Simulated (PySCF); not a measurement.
Predicted microwave data (PBE0/pcSseg-1 in PySCF (dipole) on a GFN2-xTB geometry, gas phase) for one isomer of C4H8ClFO2S:

| Property | Result |
| --- | --- |
| Rotational constants | A = 1770, B = 1044, C = 907.4 MHz |
| Dipole components | \|μa\| = 3.16 D, \|μb\| = 2.28 D, \|μc\| = 1.44 D |
| Inertial defect | -212.65 u·Å² |
| κ | -0.68 |

Problem. Which candidate fits, each taken in the one conformer that was computed?
A. `[CH3:1][CH2:2][CH2:3][C@H:4]([F:5])[S:6](=[O:7])(=[O:8])[Cl:9]` with C1–C2–C3–C4 177°, C2–C3–C4–F5 -80°, C3–C4–S6–O7 174°
B. `[CH3:1][C:2]([CH3:3])([CH2:4][F:5])[S:6](=[O:7])(=[O:8])[Cl:9]` with C1–C2–C4–F5 -66°, C1–C2–S6–O7 175°
C. `[CH3:1][CH2:2][C@:3]([CH3:4])([F:5])[S:6](=[O:7])(=[O:8])[Cl:9]` with C1–C2–C3–C4 -55°, C2–C3–S6–O7 49°
D. `[CH3:1][CH:2]([CH3:3])[C@@H:4]([F:5])[S:6](=[O:7])(=[O:8])[Cl:9]` with C1–C2–C4–F5 -174°, C2–C4–S6–O7 -43°

Solution. C. It is CC[C@](C)(F)S(=O)(=O)Cl, an asymmetric top, point group C1. The candidates at the same level (rigid rotor, commonest isotopes):

| SMILES | A (MHz) | B (MHz) | C (MHz) | μa (D) | μb (D) | μc (D) | Δ (u·Å²) | point group | rotor |
| --- | --- | --- | --- | --- | --- | --- | --- | --- | --- |
| CC[C@](C)(F)S(=O)(=O)Cl | 1770 | 1044 | 907.4 | 3.16 | 2.28 | 1.44 | -212.65 | C1 | asymmetric top |
| CCC[C@H](F)S(=O)(=O)Cl | 1882 | 697.7 | 672.5 | 4.35 | 0.03 | 0.26 | -241.44 | C1 | near-prolate asymmetric top |
| CC(C)(CF)S(=O)(=O)Cl | 1974 | 876.9 | 811.6 | 1.54 | 2.57 | 0.00 | -209.66 | Cs | asymmetric top |
| CC(C)[C@@H](F)S(=O)(=O)Cl | 2025 | 892.6 | 723.0 | 3.43 | 1.31 | 1.26 | -116.69 | C1 | asymmetric top |

`CCC[C@H](F)S(=O)(=O)Cl` has B 33 % too low; `CC(C)(CF)S(=O)(=O)Cl` has B 16 % too low; `CC(C)[C@@H](F)S(=O)(=O)Cl` has C 20 % too low. No structure here is proved a minimum.

Timing: 4 timed runs behind this (PBE0/pcSseg-1 NMR shielding; inputs of 17 atoms) needed 47 s to 2.4 min of wall time each, on one thread of Arm Neoverse N1 or Arm Neoverse V1 (where recorded). Some hosts were shared with other jobs, which can slow a run.
